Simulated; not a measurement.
System: methoxy(dimethyl)borane, C₃H₉BO, charge 0, multiplicity 1. 
Coordinates optimised at B3LYP-D3(BJ)/def2-TZVP:
```
B
O 1 1.3630
C 2 1.4212 1 122.88
H 3 1.0888 2 107.58 1 179.50
H 3 1.0924 4 108.98 2 120.76
H 3 1.0924 4 108.97 5 118.54
C 1 1.5715 2 116.45 3 179.98
H 7 1.0905 1 113.30 2 -0.15
H 7 1.0955 8 108.51 1 123.00
H 7 1.0955 8 108.49 9 114.06
C 1 1.5795 2 121.17 3 -0.03
H 11 1.0902 1 112.80 2 -179.82
H 11 1.0955 12 107.70 1 -123.24
H 11 1.0956 12 107.68 13 -113.62
```

Dipole moments at this geometry, in debye (magnitudes).

| level | program | dipole (D) |
|---|---|---|
| SVWN5/def2-TZVPD | unnamed code | 1.36 |
| PBE/def2-TZVPD | unnamed code | 1.32 |
| revPBE/def2-TZVPD | unnamed code | 1.30 |
| r2SCAN/def2-TZVPD | unnamed code | 1.32 |
| B97M-V/def2-TZVPD | unnamed code | 1.27 |
| B3LYP/def2-TZVPD | unnamed code | 1.37 |
| BHLYP/def2-TZVPD | unnamed code | 1.40 |
| r2SCANh/def2-TZVPD | unnamed code | ___ |
| HSE06/def2-TZVPD | unnamed code | 1.35 |
| LC-wPBE/def2-TZVPD | unnamed code | 1.42 |
| wB97M-V/def2-TZVPD | unnamed code | 1.38 |
| wB97X-V/def2-TZVPD | unnamed code | 1.39 |
| CCSD(T)/aug-cc-pVDZ | unnamed code | ___ |

**Question.** Fill in the missing entries.

**Answer.** 
- r2SCANh/def2-TZVPD, dipole (D): 1.33
- CCSD(T)/aug-cc-pVDZ, dipole (D): 1.40
